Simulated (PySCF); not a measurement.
CH₆ClNSi₃, SMILES Cl[Si@@H]1[SiH2][SiH2]N=C1. Atoms are numbered in the order given.

```xyz
12

Cl    -2.3680     0.4969    -1.0728
Si    -1.0063     0.2410     0.4768
C     -0.3511    -1.5707     0.3957
N      0.8761    -1.8754     0.2704
Si     2.1765    -0.6706     0.1366
Si     1.0190     1.3876     0.1940
H     -1.7364     0.4672     1.7596
H     -1.0901    -2.3980     0.4531
H      2.9178    -0.9338    -1.1299
H      3.0962    -0.8604     1.2958
H      1.0407     2.1675    -1.0777
H      1.3526     2.2500     1.3664
```

Geometry optimised at PBE0-D3(BJ)/def2-SVP. The structure was generated by enumeration; whether it is a known compound was not checked.

Two levels are set side by side: PBE/pcSseg-1 (PySCF) and HF/pcSseg-1 (PySCF). GIAO shifts against HCl (³⁵Cl), NH3 (¹⁵N), TMS (²⁹Si), TMS (¹H), TMS (¹³C) at the same level; non-relativistic, no solvent, atoms listed together averaged. Without spin–orbit terms, shifts of atoms bonded to Cl or Br come out too high at both levels. Differences are taken from unrounded values.

| quantity | HF | PBE | PBE minus HF |
|---|---|---|---|
| δ(³⁵Cl) of Cl1 (ppm) | -85.5 | -33.4 | 52.1 |
| δ(²⁹Si) of Si2 (ppm) | -8.3 | 3.3 | 11.6 |
| δ(¹³C) of C3 (ppm) | 206.6 | 207.2 | 0.6 |
| δ(¹⁵N) of N4 (ppm) | 514.5 | 484.6 | -29.9 |
| δ(²⁹Si) of Si5 (ppm) | -26.0 | -20.4 | 5.7 |
| δ(²⁹Si) of Si6 (ppm) | -118.9 | -145.7 | -26.8 |
| δ(¹H) of H7 (ppm) | 5.23 | 6.15 | 0.92 |
| δ(¹H) of H8 (ppm) | 10.47 | 10.71 | 0.24 |

Rough cost on one machine, each run with all the roots and properties that it gave: HF against PBE within a factor of 2.
